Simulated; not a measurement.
The numbers below are computed, except where a source is named.
All-electron atom: Cl5+ in [Ne] 3s2. Code: a radial shooting solver on a logarithmic mesh with Libxc functionals. Model: scalar-relativistic Kohn-Sham, PBE, spin-unpolarised, spherical densities, finite nucleus; Fermi nuclear charge, rms radius 3.3654 fm.

Unscreened Slater integrals over Kohn-Sham orbitals (eV). Empty in this configuration: 3p.

integral,value
"F0(3s,3s)",18.665
"F0(3s,2p)",24.591
"G1(3s,2p)",2.1380
"F0(3s,2s)",24.306
"G0(3s,2s)",1.7025
"F0(3s,1s)",27.302
"G0(3s,1s)",0.93145
"F0(3s,3p)",18.156
"G1(3s,3p)",12.196
"F0(2p,2p)",61.830
"F2(2p,2p)",28.735
"F0(2p,2s)",58.202
"G1(2p,2s)",34.363
"F0(2p,1s)",86.130
"G1(2p,1s)",12.771
"F0(2p,3p)",23.784
"F2(2p,3p)",4.8253
"G0(2p,3p)",2.0111
"G2(2p,3p)",2.0514
"F0(2s,2s)",55.805
"F0(2s,1s)",78.702
"G0(2s,1s)",6.6557
"F0(2s,3p)",23.404
"G1(2s,3p)",1.5532
"F0(1s,1s)",281.55
"F0(1s,3p)",26.583
"G1(1s,3p)",1.6708
"F0(3p,3p)",17.699
"F2(3p,3p)",9.0725

Cost: the calculation behind this took 0.97 s (wall time) on one thread (processor not recorded).
